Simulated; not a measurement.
Values are calculated unless marked as measured or tabulated.
Question: Species: the polonium ion Po2+. Configuration: [Hg] 6p2. Level of theory: scalar-relativistic Kohn-Sham, PBE, spin-unpolarised, spherical densities, finite nucleus; Fermi nuclear charge, rms radius 5.5628 fm (a radial shooting solver on a logarithmic mesh with Libxc functionals). Some entries of the table are withheld. Estimate them.

orbital  occ.  eigenvalue (eV)  <r> (bohr)  <r^2> (bohr^2)
1s          2        -93229.14     0.01554       0.0003356
2s          2        -16843.01     0.06539             (1)
2p          6              (2)     0.05968        0.004359
3s          2        -4101.940         (3)         0.03258
3p          6        -3399.222      0.1711             (4)
3d         10        -2702.710      0.1551         0.02815
4s          2        -968.0912      0.3701          0.1545
4p          6        -737.7761      0.3954             (5)
4d         10        -477.4003      0.4143          0.1979
4f         14        -191.5879         (6)          0.2190
5s          2        -190.1183      0.8095          0.7334
5p          6        -124.5552      0.9205          0.9537
5d         10         -51.4823       1.168           1.569
6s          2         -33.9461       1.972           4.355
6p          2         -21.1603       2.479           6.915

Answer: 
(1) 2s <r^2> (bohr^2): 0.005075
(2) 2p eigenvalue (eV): -14376.12
(3) 3s <r> (bohr): 0.1687
(4) 3p <r^2> (bohr^2): 0.03395
(5) 4p <r^2> (bohr^2): 0.1775
(6) 4f <r> (bohr): 0.4290

Timing: the calculation behind this took 0.13 s (wall time) on one thread (processor not recorded).
